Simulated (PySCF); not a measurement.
# Assignment exercise: C₅H₈O₂Si

Molfile (atoms numbered from 1):
```
C5H8O2Si
     RDKit          3D

 16 16  0  0  0  0  0  0  0  0999 V2000
    2.9641   -0.3012   -0.0861 Si  0  0  0  0  0  4  0  0  0  0  0  0
    1.7170    0.7275    0.2094 O   0  0  0  0  0  0  0  0  0  0  0  0
    0.4269    0.4070    0.1302 C   0  0  0  0  0  0  0  0  0  0  0  0
   -0.5599    1.2600    0.3751 C   0  0  0  0  0  0  0  0  0  0  0  0
   -2.0084    0.8674    0.2798 C   0  0  0  0  0  0  0  0  0  0  0  0
   -2.1124   -0.5750   -0.1206 C   0  0  0  0  0  0  0  0  0  0  0  0
   -1.0485   -1.3284   -0.3397 C   0  0  0  0  0  0  0  0  0  0  0  0
    0.2476   -0.9047   -0.2327 O   0  0  0  0  0  0  0  0  0  0  0  0
    2.9209   -0.7865   -1.4638 H   0  0  0  0  0  0  0  0  0  0  0  0
    4.0464    0.6372    0.1667 H   0  0  0  0  0  0  0  0  0  0  0  0
    2.9398   -1.4285    0.8435 H   0  0  0  0  0  0  0  0  0  0  0  0
   -0.3175    2.2711    0.6537 H   0  0  0  0  0  0  0  0  0  0  0  0
   -2.5279    1.5003   -0.4519 H   0  0  0  0  0  0  0  0  0  0  0  0
   -2.5113    1.0287    1.2426 H   0  0  0  0  0  0  0  0  0  0  0  0
   -3.0972   -0.9983   -0.2296 H   0  0  0  0  0  0  0  0  0  0  0  0
   -1.0873   -2.3677   -0.6290 H   0  0  0  0  0  0  0  0  0  0  0  0
  1  2  1  0
  2  3  1  0
  3  4  2  0
  4  5  1  0
  5  6  1  0
  6  7  2  0
  7  8  1  0
  8  3  1  0
  1  9  1  0
  1 10  1  0
  1 11  1  0
  4 12  1  0
  5 13  1  0
  5 14  1  0
  6 15  1  0
  7 16  1  0
M  END
```

- NMR shieldings at PBE0/pcSseg-1/GIAO
- geometry: GFN2-xTB
- code: PySCF 2.14
- relativity neglected, averaged over atoms made equivalent by symmetry, fast rotation or ring inversion, no solvent, one conformer

Scale: $^{13}$C (186.93 ppm), $^{1}$H (31.72 ppm) vs TMS (reference shieldings calculated alike).

Question: Assign these signals to the numbered atoms. $^{13}$C{$^{1}$H} NMR (computed): δ 159.0, 146.7, 108.7, 78.3, 26.6.

Answer: 
| δ (ppm) | atoms | environment | reason |
| --- | --- | --- | --- |
| 159.0 | C3 | alkene carbon bearing oxygen | an sp2 carbon further deshielded by the attached heteroatom |
| 146.7 | C7 | alkene carbon bearing oxygen | – |
| 108.7 | C6 | β carbon of an enol-ether or enamine type C=C | the O or N lone pair pushes π density onto this β carbon and shields it |
| 78.3 | C4 | β carbon of an enol-ether or enamine type C=C | – |
| 26.6 | C5 | allylic sp3 CH2 | a saturated carbon with 2 carbon neighbours and no heteroatom attached |

Question: Assign these signals to the numbered atoms. $^{1}$H NMR (600 MHz, computed): δ 6.39 (d, 1H), 4.91 (m, 1H), 4.82 (s, 3H), 4.06 (t, 1H), 3.17 (m, 2H).

Answer: 
| δ (ppm) | atoms | environment | reason |
| --- | --- | --- | --- |
| 6.39 | H16 | hydrogen on an alkene carbon bearing oxygen | olefinic region |
| 4.91 | H15 | hydrogen on a β carbon of an enol-ether or enamine type C=C | lone-pair donation from O or N shields it, upfield of ordinary alkene protons |
| 4.82 | H9/H10/H11 | hydrogen on a silicon bonded to O | – |
| 4.06 | H12 | hydrogen on a β carbon of an enol-ether or enamine type C=C | lone-pair donation from O or N shields it, upfield of ordinary alkene protons |
| 3.17 | H13/H14 | hydrogen on an allylic sp3 CH2 | allylic position |

H15 and H9/H10/H11 lie closer than the usual error of such a calculation, so a measured spectrum could show them in the other order.

Shifts are as computed. Against solution values, carbons near 30 ppm lie about +3 ppm off and those near 130 ppm about +5 ppm (rms about the fit 2.1 ppm; single classes can miss by 10 ppm). Of 1328 compounds with measured shifts, 309 miss one by over three times the rms of a fit or turn the order of signals round; such compounds aren't used in these exercises. Signals without a measured value on file couldn't be tested in this way; 1H shifts scatter by 0.2 ppm about their fit, and single ones miss by 0.5 ppm. Multiplicities follow the n + 1 count of equivalent neighbours, as no J values were calculated; m marks all less simple cases, F and P coupling included.

Run time: the PBE0/pcSseg-1 NMR shielding run behind this (16 atoms in its input) needed 54 s (wall time) on one thread of Arm Neoverse N1, with a peak memory of 0.83 GiB. The host was shared, so the time is rough.
